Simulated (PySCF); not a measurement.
A GIAO shielding run with PySCF 2.14 (density fitting, non-relativistic, gas phase) on SMILES C=C(C=O)[SiH2]OC(C)=S, C$_{5}$H$_{8}$O$_{2}$SSi:

```
$ OMP_NUM_THREADS=1 python probes_run.py task.json out

{"job": {"kind": "nmr", "xc": "PBE0", "basis": "pcSseg-1"}, "charge": 0, "multiplicity": 1}
C      1.129349     0.381929     1.821507
C      1.638168    -0.098370     0.687384
C      3.059536    -0.412465     0.571057
O      3.540009    -0.847123    -0.446520
Si     0.748357    -0.468944    -0.941951
O     -0.762879     0.228605    -0.934939
C     -1.847616    -0.148901    -0.300947
C     -3.049374     0.699612    -0.555175
S     -1.876483    -1.439944     0.690534
H      0.081811     0.612521     1.924545
H      1.744418     0.554605     2.693293
H      3.679300    -0.228253     1.468741
H      1.275134     0.320569    -2.042800
H      0.648701    -1.905577    -1.152722
H     -3.197503     0.814560    -1.628170
H     -2.888287     1.693966    -0.137435
H     -3.929641     0.255242    -0.101285
```

Hardware: 1 thread of an Arm Neoverse V1, shared host. The job also computes population analyses, field gradients.

**Question.** How large is the calculation?

**Answer.** 84 electrons, 207 basis functions and 1119 auxiliary functions.

**Question.** How long does it take, and how much memory does it need?

**Answer.** 49 s of wall time, with 15 SCF cycles and 5 response iterations; peak memory 0.97 GiB. Times on a shared host scatter by some tens of per cent.
